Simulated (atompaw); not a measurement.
# Building the PAW (atompaw) potential for Nd (Z = 60) (LDA (PW92), scalar-relativistic).

The input file (atompaw 4.2.0.5):

```
Nd 60
LDA-PW scalarrelativistic loggrid 2001 logderivrange -3 5 201
6 6 5 4 0 0
6 1 0
5 2 1
4 3 3
0 0 0
c
c
c
c
c
v
c
c
c
c
v
c
c
v
v
3
3.00 3.00 2.35 1.70
y
1.55
n
y
3.05
n
y
0.85
n
y
0.55
n
custom rrkj gramschmidtortho gaussian
bessel
3.00
3.00
3.00
3.00
3.00
3.00
1.85
1.85
PWSCFOUT
UPFDX 0.0125d0 UPFXMIN -7.d0 UPFZMESH 60.d0
END
```

Command:

```bash
atompaw < Nd.input > Nd.log
```

Output (summary file):

```
Completed calculations for Nd (AE)

 Exchange-correlation type: LDA, Perdew-Wang correlation

 Radial integration grid is logarithmic
 r0 =   1.1230283E-04 h =   6.7381698E-03   n =      2001 rmax =   8.0000000E+01

 Scalar relativistic calculation

 AEatom converged in  43 iterations
   nz     =  60.00
   delta  =       6.238248007155E-16

 All Electron Orbital energies:
  n  l      occupancy      energy
  1  0      2.0000000E+00 -3.1873741E+03
  2  0      2.0000000E+00 -5.1602360E+02
  3  0      2.0000000E+00 -1.1235717E+02
  4  0      2.0000000E+00 -2.2711022E+01
  5  0      2.0000000E+00 -3.2217152E+00
  6  0      2.0000000E+00 -2.9466590E-01
  2  1      6.0000000E+00 -4.6155454E+02
  3  1      6.0000000E+00 -9.5179013E+01
  4  1      6.0000000E+00 -1.7069137E+01
  5  1      6.0000000E+00 -1.8196212E+00
  6  1      0.0000000E+00 -1.0312004E-01
  3  2      1.0000000E+01 -7.1284989E+01
  4  2      1.0000000E+01 -9.0434576E+00
  5  2      1.0000000E+00 -2.2487607E-01
  4  3      3.0000000E+00 -5.2367239E-01

 Total energy
   Total                    :   -19234.05579187490002

 ---
 Completed calculations for Nd (SC)

 Exchange-correlation type: LDA, Perdew-Wang correlation

 Radial integration grid is logarithmic
 r0 =   1.1230283E-04 h =   6.7381698E-03   n =      2001 rmax =   8.0000000E+01

 Scalar relativistic calculation

 SCatom converged in   4 iterations
   nz     =  60.00
   delta  =       7.533556895791E-18

 Valence Electron Orbital energies:
  n  l      occupancy      energy
   6  0      2.0000000E+00 -2.9466590E-01
   6  1      0.0000000E+00 -1.0312005E-01
   5  2      1.0000000E+00 -2.2487607E-01
   4  3      3.0000000E+00 -5.2367239E-01

 Total energy
   Total                    :   -19234.05579185779789
   Valence                  :     -437.53847975592396

 PAW parameters:
       lmax =            3
         rc =    3.0056744871783279
        irc =         1514
   rc_shape =    3.0056744871783279
    rc_vloc =    2.3582448358957802
    rc_core =    1.7065389179701875
   Vloc: truncated form - Vps(r)=A.sin(qr)/r for r<rc
   Projector type: RRKJ pseudization + Gram-Schmidt ortho.
   Gaussian compensation charge shape with gausstol =   1.0000E-04

 Number of basis functions     8
 No.   n  nodes  l      Energy         Cp coeff         Occ
  1    6    5    0   -0.2946659E+00  0.1000000E+01  0.2000000E+01
  2  999    6    0    0.1550000E+01  0.7601894E-01  0.0000000E+00
  3    6    4    1   -0.1031200E+00  0.1000000E+01  0.0000000E+00
  4  999    5    1    0.3050000E+01  0.2066979E+01  0.0000000E+00
  5    5    2    2   -0.2248761E+00  0.1000000E+01  0.1000000E+01
  6  999    3    2    0.8500000E+00  0.4060963E+00  0.0000000E+00
  7    4    0    3   -0.5236724E+00  0.1000000E+01  0.3000000E+01
  8  999    1    3    0.5500000E+00  0.5196235E+00  0.0000000E+00

 Eigenvalues of overlap operator (in the basis of projectors):
    1        6.14715977E-03
    2        1.23669502E-01
    3        2.87682569E-01
    4        1.14959555E+00
    5        2.68732884E+00
    6        8.70041088E+00
    7        1.26386993E+01
    8        1.95244639E+01

 Orbital leakage outside PAW augmentation regions
   orb  is_core?  %out_of_sphere
   1 0    T           0.00
   2 0    T           0.00
   3 0    T           0.00
   4 0    T           0.00
   5 0    T           0.60
   6 0    F          79.82
   2 1    T           0.00
   3 1    T           0.00
   4 1    T           0.00
   5 1    T           2.95
   6 1    F          94.09
   3 2    T           0.00
   4 2    T           0.00
   5 2    F          37.85
   4 3    F           0.93

 Summary of PAW energies
   Total valence energy     :   -437.53880327011979
   Smooth energy            :     13.60525485299363
   One center               :   -451.14405812311344
   Smooth kinetic           :      9.64896806503457
   Vloc energy              :      1.90712851954151
   Smooth exch-corr         :    -14.14842683938685
   One-center xc            :   -415.61817343343159
```

Note: ghost states, extra bound levels that the all-electron valence spectrum of the same l lacks: p at -20.1 eV, s at -17.4 eV. A true bound ghost makes a file unfit for plane-wave use.

The run took about 19 s on one core of a shared server CPU.
